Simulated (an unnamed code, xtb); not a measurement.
# Relative energy of two isomers of C7H7F

Structure X is `C=C1C=CCC(F)=C1`, a singlet and structure Y is `C=CC1=C(F)CC=C1`, a singlet. Both are isolated molecules in the gas phase, relaxed with r2SCAN-D4/def2-SVP; the shapes shown needn't be the lowest conformers.

X (Å):

```xyz
15

C     1.0424    1.0178   -1.0029
C     0.3463    0.7271    0.1245
C    -1.1126    0.5993    0.1138
C    -1.8279    0.3124    1.2189
C    -1.1981    0.0980    2.5606
C     0.2809    0.2382    2.5110
C     1.0017    0.5239    1.4143
F     0.8801    0.0507    3.6974
H     0.5302    1.1658   -1.9574
H     2.1315    1.1123   -0.9891
H    -1.6226    0.7471   -0.8435
H    -2.9181    0.2269    1.1608
H    -1.6065    0.8077    3.3096
H    -1.4561   -0.9021    2.9661
H     2.0893    0.6042    1.4917
```

Y (Å):

```yaml
atoms:
  - { symbol: C, position_ang: [2.5134, 0.7460, 0.9357] }
  - { symbol: C, position_ang: [1.4780, -0.1030, 1.0729] }
  - { symbol: C, position_ang: [0.0766, 0.2661, 1.0737] }
  - { symbol: C, position_ang: [-0.9767, -0.5878, 1.2139] }
  - { symbol: C, position_ang: [-2.2895, 0.1153, 1.1711] }
  - { symbol: C, position_ang: [-1.8653, 1.5444, 0.9808] }
  - { symbol: C, position_ang: [-0.5143, 1.6098, 0.9278] }
  - { symbol: F, position_ang: [-0.9003, -1.9074, 1.3741] }
  - { symbol: H, position_ang: [2.3661, 1.8230, 0.8093] }
  - { symbol: H, position_ang: [3.5445, 0.3836, 0.9463] }
  - { symbol: H, position_ang: [1.6772, -1.1744, 1.1971] }
  - { symbol: H, position_ang: [-2.9279, -0.2577, 0.3473] }
  - { symbol: H, position_ang: [-2.8691, -0.0415, 2.1010] }
  - { symbol: H, position_ang: [-2.5626, 2.3796, 0.9008] }
  - { symbol: H, position_ang: [0.0741, 2.5203, 0.7958] }
```

Quicker runs give these differences E(Y) − E(X): GFN2-xTB +28.9 kJ/mol; HF/STO-3G +32.9 kJ/mol (at GFN2-xTB geometries); r2SCAN-D4/def2-SVP//GFN2-xTB +45.9 kJ/mol.

**Question.** Estimate E(Y) − E(X) at the level CCSD(T)/def2-SVP + ΔMP2/def2-TZVPP.

**Answer.** Calculated at CCSD(T)/def2-SVP + ΔMP2/def2-TZVPP: E(Y) − E(X) = +43.0 kJ/mol, so structure X lies lower.

The same difference at several levels:

```csv
level,geometry,E(Y) − E(X) (kJ/mol),departure from the last row (kJ/mol),"job, with rough time for the two"
GFN2-xTB,GFN2-xTB,+28.9,−14.1,optimisation
HF/STO-3G,GFN2-xTB,+32.9,−10.1,"single point, 0.38 s"
r2SCAN-D4/def2-SVP//GFN2-xTB,GFN2-xTB,+45.9,+3.0,"single point, 4.1 s"
r2SCAN-D4/def2-SVP,r2SCAN-D4/def2-SVP,+45.4,+2.4,"optimisation, 33 s"
HF/def2-SVP,r2SCAN-D4/def2-SVP,+48.3,+5.3,part of the CCSD(T) run
MP2/def2-SVP,r2SCAN-D4/def2-SVP,+36.5,−6.5,part of the CCSD(T) run
CCSD(T)/def2-SVP,r2SCAN-D4/def2-SVP,+39.7,−3.3,single point
CCSD(T)/def2-SVP + ΔMP2/def2-TZVPP,r2SCAN-D4/def2-SVP,+43.0,,"single point, 1.8 min"
```

As drawn, both hold the same kinds of bond in the same numbers. Structure X has a 6-membered ring, Y a 5-membered ring.

The levels shown agree on the order. The largest departure from CCSD(T)/def2-SVP + ΔMP2/def2-TZVPP is that of GFN2-xTB, 14.1 kJ/mol. The last row adds to CCSD(T) the change of the MP2 difference between the two basis sets, here +3.3 kJ/mol.

With thermal terms from frequencies at re-optimised GFN2-xTB minima (ideal gas, soft modes damped towards free rotors, one conformer each, 298.15 K, 1 atm): on the last row, ΔE + ΔZPE = +41.0, ΔH = +42.0, ΔG = +39.5 kJ/mol.

The correlated steps freeze 8 core orbitals. Codes used: unnamed code, xtb 6.7.1; the last row on 4 threads of Arm Neoverse V1 on a shared host.

Wall time of the runs with 15 atoms in the input: unnamed code (10 runs), 0.18 to 41 s each. They ran on 4 threads of Arm Neoverse V1. Each time covers all that its run computed. The machines were shared, and the unnamed code was a development build.
